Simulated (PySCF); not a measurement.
Compound: C6H13GaO.
Cartesian coordinates in Å at the PBE0-D3(BJ)/def2-SVP level; atoms count from 1:
```
atom  x, y, z in Å
C1     2.849    0.777    0.570
C2     2.964   -0.532   -0.187
O3     1.749   -1.123   -0.543
Ga4    0.070   -0.572   -0.309
C5    -1.584   -1.481   -0.891
C6    -2.584   -0.325   -0.735
C7    -2.258    0.549    0.494
C8    -0.797    1.023    0.486
H9     2.319    1.540   -0.023
H10    2.301    0.645    1.517
H11    3.848    1.174    0.811
H12    3.540   -1.253    0.423
H13    3.559   -0.367   -1.106
H14   -1.817   -2.304   -0.192
H15   -1.566   -1.912   -1.902
H16   -2.542    0.315   -1.635
H17   -3.624   -0.687   -0.667
H18   -2.965    1.394    0.546
H19   -2.438   -0.054    1.404
H20   -0.661    1.885   -0.190
H21   -0.432    1.331    1.476
```

The closed-shell ground state was solved at several levels (PySCF, density fitting, gas phase). Relativistic effects, spin–orbit coupling among them, are left out although an element past zinc is present.

```tsv
level	basis functions	total energy (Eh)	HOMO (eV)	LUMO (eV)	gap (eV)	dipole (D)
PBE0/def2-SVPD	285	-2235.4846	-6.78	-0.33	6.45	1.20
PBE0/pcSseg-1	225	-2235.6952	-6.79	-0.31	6.48	1.21
```

Task: What might PBE/pcSseg-1 (225 basis functions) give for the same quantities?

Result: Total energy -2235.6267 Eh, HOMO -5.58 eV, LUMO -1.10 eV, gap 4.48 eV, dipole 1.14 D.

Task: Over all these levels, which gives the widest orbital gap and which the narrowest?

Result: PBE0/pcSseg-1 (global hybrid, 25 % exact exchange) has the widest, 6.48 eV, and PBE/pcSseg-1 (GGA) the narrowest, 4.48 eV. The two share the basis. From the narrowest to the widest the HOMO moves by -1.21 eV and the LUMO by +0.79 eV.

Task: How far do the dipole and the HOMO energy spread over the levels?

Result: The dipole runs from 1.14 to 1.21 D (mean 1.18 D) and the HOMO from -6.79 to -5.58 eV.

One conformer stands for the species.

Wall time of the runs with 21 atoms in the input: PBE0/pcSseg-1 NMR shielding, 45 s; PBE/pcSseg-1 NMR shielding, 62 s; TDDFT PBE0/def2-SVPD, 7.3 min. They ran on one thread of Arm Neoverse V1. This isn't a like-for-like benchmark. The hosts were shared, so the times are rough.
